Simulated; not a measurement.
Consider the ligand exchange at the In–C bond: `N=[C]([SeH])[InH2]` + `NCN` → `NC[NH][InH2]` + `N=C[SeH]`.

Isolated molecules relaxed with PBE0-D4/def2-TZVP; ΔE leaves out vibrations. CCSD(T)/CBS is the MP2 limit (def2-TZVPP, def2-QZVPP) plus CCSD(T) − MP2 in def2-TZVPP, frozen cores. def2 core potentials past Kr. For In, Se outer-core shells are correlated without core-valence functions, which leaves a few kJ/mol of doubt a bond. Scalar relativity is left out up to krypton. One conformer a species, not always the lowest. Close contacts that the SMILES don't draw, and that count in the energies: In···N 2.43 Å in `NC[NH][InH2]`.

```csv
species,HF/def2-TZVPP energy (Eh)
`N=[C]([SeH])[InH2]`,-2683.67242
`NCN`,-150.31139
`NC[NH][InH2]`,-340.08580
`N=C[SeH]`,-2493.91516
```

**Question.** Work out ΔE.

**Answer.** ΔE = (-340.08580) + (-2493.91516) − (-2683.67242) − (-150.31139) = -0.01715 Eh = -45.0 kJ/mol. CCSD(T)/CBS gives -57.4 kJ/mol.

Largest T1 diagnostic among the species: 0.014.

In def2-TZVPP, CCSD(T) changes the Hartree–Fock value by −8.5 kJ/mol (the triples alone add −0.8 kJ/mol) and MP2 changes it by −9.6 kJ/mol. From BLYP to BHLYP (50 % exact exchange), in def2-TZVPP and without D4, ΔE moves by −7.8 kJ/mol.

Wall times of runs on species here (6 to 11 atoms): PBE0-D4/def2-TZVPP single point (4 runs), 1.5 to 3.4 s each; PBE0-D4/def2-TZVP vibrational analysis (4 runs), 45 to 92 s each. They ran on 2 to 4 threads of various Arm Neoverse and Intel Xeon processors. The hosts were shared, so the times are rough. The program was a development build.
